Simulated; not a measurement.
The numbers below are computed, except where a source is named.
Bk, 97 electrons, occupied as [Rn] 5f9 7s2.

Level of theory: Dirac Kohn-Sham, PBE, spin-unpolarised, spherical densities, finite nucleus; open shells fill j = l - 1/2 first; Fermi nuclear charge, rms radius 5.82 fm (estimated from 0.836 A^(1/3) + 0.57 fm) (a radial shooting solver on a logarithmic mesh with Libxc functionals).

Energy parts (eV):
| part | energy |
|---|---|
| total | -876184.76 |
| kinetic | 1104760.37 |
| electron-nucleus | -2291060.46 |
| Hartree | 324503.57 |
| exchange-correlation | -14388.25 |

Orbitals (lengths in bohr, moments of r in powers of bohr; r(90%) holds 90 % of the orbital's charge):
orbital  occ.  eigenvalue (eV)  r(90%)   <1/r>
1s1/2       2        -131698.2  0.0235   135.0
2s1/2       2        -25103.40  0.0827   34.58
2p1/2       2        -24283.80  0.0712   34.60
2p3/2       4        -19287.71  0.0857   24.24
3s1/2       2        -6442.159   0.201   12.50
3p1/2       2        -6060.723   0.193   12.43
3p3/2       4        -4893.645   0.220   9.677
3d3/2       4        -4288.482   0.196   9.581
3d5/2       6        -4059.130   0.203   9.059
4s1/2       2        -1689.922   0.421   5.367
4p1/2       2        -1513.663   0.422   5.261
4p3/2       4        -1201.330   0.474   4.319
4d3/2       4        -921.0661   0.478   4.144
4d5/2       6        -864.7230   0.494   3.960
4f5/2       6        -495.5926   0.491   3.713
4f7/2       8        -480.2643   0.499   3.644
5s1/2       2        -382.2643   0.849   2.419
5p1/2       2        -310.8382   0.884   2.309
5p3/2       4        -232.3620   0.998   1.951
5d3/2       4        -127.4443    1.13   1.730
5d5/2       6        -115.7688    1.17   1.658
5f5/2       6          -4.0692    2.01   1.107
5f7/2       3          -2.6284    2.13   1.066
6s1/2       2         -53.8034    1.90   1.006
6p1/2       2         -32.9366    2.16  0.8881
6p3/2       4         -20.8954    2.59  0.7290
7s1/2       2          -3.9370    5.93  0.3133

The highest occupied level is 5f7/2 at -2.628 eV. Summed over all electrons, <r^2> = 92.91 bohr^2, which gives a Langevin (diamagnetic) susceptibility term of -73.6 x 10^-6 cm^3/mol. The electron density at the nucleus is 9.453e+06 e/bohr^3. The density falls to 0.001 e/bohr^3 at r = 5.12 bohr.

Timing: the run behind this took 0.23 s on one thread (processor not recorded).
